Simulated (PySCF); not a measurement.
Two-component Hartree-Fock for At(49+) (astatine, charge +49)

Start: [Kr]. Calculated with PySCF 2.14 in an even-tempered Gaussian basis (16 s from 7.1 bohr⁻², ratio 2.8; 14 p from 9.3 bohr⁻², ratio 2.8; 8 d from 16 bohr⁻², ratio 2.8; 4 f from 43 bohr⁻², ratio 3): generalised Hartree-Fock with the X2C-1e Hamiltonian and a Gaussian nucleus; one run each with spin-orbit coupling (SO) switched off, then screened by Boettger's factors.

| spinor shell | electrons | ε, spin-free (eV) | ε, screened SO (eV) | weight of nominal j (screened SO) | rms radius, screened SO (bohr) |
| --- | --- | --- | --- | --- | --- |
| 1s1/2 | 2 | -98856.8 | -98808.3 | 1.000 | 0.0172 |
| 2s1/2 | 2 | -20181.2 | -20165.5 | 1.000 | 0.0694 |
| 2p1/2 | 2 | -17575.8 | -19470.5 | 1.000 | 0.0585 |
| 2p3/2 | 4 | -17575.8 | -16861.9 | 1.000 | 0.0671 |
| 3s1/2 | 2 | -6831.3 | -6825.8 | 1.000 | 0.175 |
| 3p1/2 | 2 | -6074.1 | -6519.7 | 1.000 | 0.167 |
| 3p3/2 | 4 | -6074.1 | -5901.2 | 1.000 | 0.183 |
| 3d3/2 | 4 | -5344.5 | -5420.0 | 1.000 | 0.159 |
| 3d5/2 | 6 | -5344.5 | -5290.0 | 1.000 | 0.163 |
| 4s1/2 | 2 | -3169.0 | -3167.1 | 1.000 | 0.367 |
| 4p1/2 | 2 | -2890.2 | -3033.2 | 1.000 | 0.359 |
| 4p3/2 | 4 | -2890.2 | -2834.3 | 1.000 | 0.383 |

| quantity | spin-free | screened SO |
| --- | --- | --- |
| E (hartree) | -21122.68066 | -21171.56536 |
| M_J | 0 | 0 |
| ⟨J²⟩ | 0.000 | 0.000 |
| ⟨L²⟩ | 0.000 | 0.148 |
| ⟨S²⟩ | 0.000 | 0.148 |

Breit and QED terms are absent; they matter most for the inner s and p1/2 levels.

Densities and radii are taken from the X2C orbitals without a picture-change correction, which distorts them close to the nucleus.

Without spin-orbit coupling the j labels of p, d and f shells carry no meaning; the spin-free column gives the mean over the occupied spinors of each nl shell.
